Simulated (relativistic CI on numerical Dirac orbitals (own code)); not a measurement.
## Sensitivity of the levels of Th⁶⁷⁺ to α and to the nuclear radius

These numbers are calculated, not measured: Dirac-Coulomb-Breit CI, separate exchange-only KLI orbitals for each configuration, derivatives by finite differences, unscaled Slater integrals, QED left out (own radial code, finite nucleus).

Configuration list (outside the closed core [Ne]): 3s2 3p6 3d5, 3s2 3p5 3d6, 3s2 3p4 3d7, 3s 3p6 3d6, 3p6 3d7, 3s 3p5 3d7, 3s2 3p6 3d4 4s, 3s2 3p6 3d3 4s2. Levels of other configurations are missing.

With x = (α/α₀)² − 1 an excitation energy changes as ω = ω₀ + qx; K = 2q/ω₀ is the relative enhancement. Terms are leading LS components, so labels can repeat. The field-shift factor is F = δν/δ⟨r²⟩ for the transition from the lowest level.

Lowest level 3s2 3p6 3d5 2D_5/2.

| Level | ω₀ (cm⁻¹) | q (cm⁻¹) | K | F (GHz/fm²) |
| --- | --- | --- | --- | --- |
| 3s2 3p6 3d5 6S_5/2 | 1315206 | 1.495e+06 | 2.27 | 91.1 |
| 3s2 3p6 3d5 4G_7/2 | 1428105 | 1.475e+06 | 2.07 | 91.4 |
| 3s2 3p6 3d5 2H_11/2 | 1433773 | 1.449e+06 | 2.02 | 92.4 |
| 3s2 3p6 3d5 4D_3/2 | 1454253 | 1.494e+06 | 2.06 | 91 |
| 3s2 3p6 3d5 2G_9/2 | 1502664 | 1.472e+06 | 1.96 | 92.6 |
| 3s2 3p6 3d5 2D_5/2 | 1549067 | 1.487e+06 | 1.92 | 92.5 |
| 3s2 3p6 3d5 2F_7/2 | 1592158 | 1.482e+06 | 1.86 | 92.1 |
| 3s2 3p6 3d5 2S_1/2 | 1607419 | 1.521e+06 | 1.89 | 92.7 |
| 3s2 3p6 3d5 2D_3/2 | 1798096 | 1.529e+06 | 1.7 | 97.8 |
| 3s2 3p6 3d5 6S_5/2 | 2729851 | 2.981e+06 | 2.18 | 181 |
| 3s2 3p6 3d5 4G_11/2 | 2820026 | 2.946e+06 | 2.09 | 183 |
| 3s2 3p6 3d5 4D_7/2 | 2824446 | 2.973e+06 | 2.11 | 181 |
| 3s2 3p6 3d5 4G_9/2 | 2843587 | 2.957e+06 | 2.08 | 182 |
| 3s2 3p6 3d5 2I_13/2 | 2866156 | 2.924e+06 | 2.04 | 184 |
| 3s2 3p6 3d5 4D_1/2 | 2910410 | 2.994e+06 | 2.06 | 182 |
| 3s2 3p6 3d5 4P_3/2 | 2917428 | 2.99e+06 | 2.05 | 184 |
| 3s2 3p6 3d5 2F_5/2 | 2925609 | 2.975e+06 | 2.03 | 182 |
| 3s2 3p6 3d5 2H_9/2 | 2975913 | 2.965e+06 | 1.99 | 185 |
| 3s2 3p6 3d5 2G_7/2 | 3002555 | 2.96e+06 | 1.97 | 183 |
| 3s2 3p6 3d5 2D_3/2 | 3027411 | 2.967e+06 | 1.96 | 180 |
| 3s2 3p6 3d5 4F_5/2 | 3032784 | 2.988e+06 | 1.97 | 185 |
| 3s2 3p6 3d5 2G_7/2 | 3096923 | 2.971e+06 | 1.92 | 185 |
| 3s2 3p6 3d5 4P_1/2 | 3101265 | 2.988e+06 | 1.93 | 184 |

At this charge energies of transitions that change n are usually good to better than 1 %, and those within a shell (Δn = 0) to a few per cent.
